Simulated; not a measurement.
All-electron atom: Mg III in [Ne].

Calculated with a radial shooting solver on a logarithmic mesh with Libxc functionals: non-relativistic Kohn-Sham, r2SCAN, spin-polarised, spherical densities, point nucleus; meta-GGA in the generalised Kohn-Sham scheme.

Energy parts (eV):
| part | energy |
|---|---|
| total | -5421.091 |
| kinetic | 5412.316 |
| electron-nucleus | -12788.917 |
| Hartree | 2392.346 |
| exchange-correlation | -436.836 |

Orbitals (lengths in bohr, moments of r in powers of bohr; r(90%) holds 90 % of the orbital's charge):
\begin{tabular}{lrrrrrr}
orbital & occ. & eigenvalue (eV) & r(90%) & <1/r> & <r^4> & <r> \\ \hline
1s & 2 & -1286.733 & 0.234 & 11.59 & 0.001387 & 0.1309 \\
2s & 2 & -102.6104 & 1.10 & 2.104 & 0.6343 & 0.6945 \\
2p & 6 & -68.0126 & 1.16 & 1.964 & 0.8049 & 0.6817 \\
\end{tabular}

The highest occupied level is 2p at -68.013 eV. The density falls to 0.001 e/bohr^3 at r = 2.19 bohr.

Time and hardware: the calculation behind this needed 0.07 s of wall time on one thread (processor not recorded).
